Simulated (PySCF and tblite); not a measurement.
The numbers below are computed, except where a source is named.
3 regioisomers of C₃H₂BrNS:

| isomer | SMILES |
| --- | --- |
| A | [Br:1][c:2]1[cH:3][cH:4][s:5][n:6]1 |
| B | [Br:1][c:2]1[cH:3][n:4][s:5][cH:6]1 |
| C | [Br:1][c:2]1[cH:3][cH:4][n:5][s:6]1 |

Each isomer is a Boltzmann average at 298.15 K over at most 6 conformers: GFN2-xTB geometries, energies mPW1PW91/pcSseg-1 (IEF-PCM, acetone) (D3(BJ) added where defined), GIAO shieldings mPW1PW91/pcSseg-1 (IEF-PCM, acetone), GFN2-xTB thermal terms. Programs: PySCF with density fitting and tblite.

(1) What shifts does each isomer give (ppm)?

Spin–orbit effects of the heavy atoms on shieldings are missing. At a carbon that bears Br the missing effect is some 10 ppm, beside I tens of ppm. Shifts are unscaled: against experiment ¹³C can be off by 15 ppm or more and ¹H by 0.8 ppm.

Results:

(1) 
A: ¹H (against TMS): 9.04 (H4, 1H), 7.66 (H3, 1H). ¹³C (against TMS): 165.5 (C4), 159.7 (C2), 132.8 (C3).

B: ¹H (against TMS): 8.89 (H6, 1H), 8.53 (H3, 1H). ¹³C (against TMS): 163.8 (C3), 161.6 (C6), 129.5 (C2).

C: ¹H (against TMS): 8.67 (H4, 1H), 7.75 (H3, 1H). ¹³C (against TMS): 169.7 (C2), 163.9 (C4), 134.6 (C3).

The calculation behind this (8 atoms in its input) took 49 s of wall time on one thread of Arm Neoverse V2, with a peak memory of 0.84 GiB. The host was shared with other jobs.
